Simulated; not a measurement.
The numbers below are computed, except where a source is named.
Pa LXXII, 20 electrons, occupied as [Ar] 3d2.

Code: a radial shooting solver on a logarithmic mesh with Libxc functionals. Model: scalar-relativistic Kohn-Sham, SCAN, spin-polarised, spherical densities, finite nucleus; open shells are filled with parallel spins first (spin-orbit coupling, left out, can overturn this in heavy ions); meta-GGA in the generalised Kohn-Sham scheme; Fermi nuclear charge, rms radius 5.6995 fm.

Energy parts (hartree):
| part | energy |
|---|---|
| total | -21389.6406 |
| kinetic | 25863.2638 |
| electron-nucleus | -49217.8072 |
| Hartree | 2213.5090 |
| exchange-correlation | -248.6062 |

Orbitals (lengths in bohr, moments of r in powers of bohr):
orbital  occ.  eigenvalue (hartree)      <r^2>  <1/r>
1s up       1             -4366.257  0.0002700  120.2
1s down     1             -4366.238  0.0002700  120.2
2s up       1             -982.6805   0.003984  28.54
2s down     1             -981.9749   0.003979  28.57
2p up       3             -854.7544   0.003524  23.97
2p down     3             -854.1590   0.003518  23.99
3s up       1             -380.0500    0.02334  11.13
3s down     1             -379.2240    0.02339  11.10
3p up       3             -343.2404    0.02416  9.844
3p down     3             -342.4295    0.02422  9.824
3d up       2             -315.7957    0.01926  9.148

The highest occupied level is 3d up at -8593.2 eV. The electron density at the nucleus is 6.264e+06 e/bohr^3 (large components only). The density falls to 0.001 e/bohr^3 at r = 0.48 bohr. Summed over all electrons, <r^2> = 0.2600 bohr^2, which gives a Langevin (diamagnetic) susceptibility term of -0.206 x 10^-6 cm^3/mol. The spin density at the nucleus is -135.8 e/bohr^3 (1s -34.1, 2s -563.8, 3s 462.0).

Empty levels of this run are not shown, since the potential may be unsettled where no density lies.

Time and hardware: the run behind this took 0.11 s of wall time on one thread (processor not recorded).
